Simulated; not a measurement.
Reactions of BClH2Zn, SMILES `Cl[BH][ZnH]`.

Calculated with an electronic-structure code (gas phase, PBE0-D4/def2-TZVP geometries, no zero-point term in ΔE). CCSD(T)/CBS adds triple-zeta CCSD(T) − MP2 to the extrapolated MP2 energy (def2 sets, frozen cores). This one scheme is used for every species. DFT in def2-TZVPP. For Se outer-core shells are correlated without core-valence functions, which leaves a few kJ/mol of doubt a bond. Scalar relativity is left out up to krypton. Each species was taken in one conformer, which may not be the lowest. Close contacts that the SMILES don't draw, and that count in the energies: Cl···Al 2.55 Å in `[CH3][Al]([CH3])[O]BCl`.

```csv
reaction,CCSD(T)/CBS(def2) (kJ/mol)
`Cl[BH][ZnH]` + `CCC(=N)N` → `N=C(N)BCl` + `C[CH2][ZnH]`,-19
`Cl[BH][ZnH]` + `O[SiH2]C(O)(F)F` → `O[SiH2][BH][ZnH]` + `OC(F)(F)Cl`,156
`Cl[BH][ZnH]` + `OCO[SiH2]F` → `F[SiH2][O][ZnH]` + `OCBCl`,-168
`Cl[BH][ZnH]` + `[CH3][Al]([CH3])[OH]` → `[CH3][Al]([CH3])[O]BCl` + `[ZnH2]`,-184
`Cl[BH][ZnH]` + `BNC` → `B[N](C)[ZnH]` + `BCl`,?
`Cl[BH][ZnH]` + `C[O][Al]([NH2])[NH2]` → `CO[BH][ZnH]` + `[NH2][Al]([NH2])[Cl]`,-89
`Cl[BH][ZnH]` + `C[Se]CO` → `C[Se]BCl` + `O[CH2][ZnH]`,-87
`Cl[BH][ZnH]` + `C[SiH2]N[SiH2]O` → `O[SiH2][NH][ZnH]` + `C[SiH2]BCl`,?
`Cl[BH][ZnH]` + `NC[SiH3]` → `N[CH]([SiH3])[ZnH]` + `BCl`,5
`Cl[BH][ZnH]` + NH₃ → `[NH2][ZnH]` + `BCl`,?
```

(1) Fill in the missing values. (Best estimate.)

Largest T1 diagnostic: 0.016, for `[ZnH2]`.

Answers

(1) The program gave: `Cl[BH][ZnH]` + `BNC` → `B[N](C)[ZnH]` + `BCl`: -42.8 kJ/mol; `Cl[BH][ZnH]` + `C[SiH2]N[SiH2]O` → `O[SiH2][NH][ZnH]` + `C[SiH2]BCl`: +9.7 kJ/mol; `Cl[BH][ZnH]` + NH₃ → `[NH2][ZnH]` + `BCl`: -42.0 kJ/mol.

Wall-clock times of runs on species here (3 to 14 atoms): PBE0-D4/def2-TZVPP single point (29 runs), 0.46 to 7 s each on 2 to 4 threads, plus one NVIDIA H100 GPU for 2 of the runs; PBE0-D4/def2-TZVP vibrational analysis (20 runs), 3.1 s to 4.7 min each on 2 to 4 threads. They ran on various AMD EPYC, Arm Neoverse and Intel Xeon processors (where recorded). Some hosts and some GPUs were shared, so the times are rough. The program was a development build.
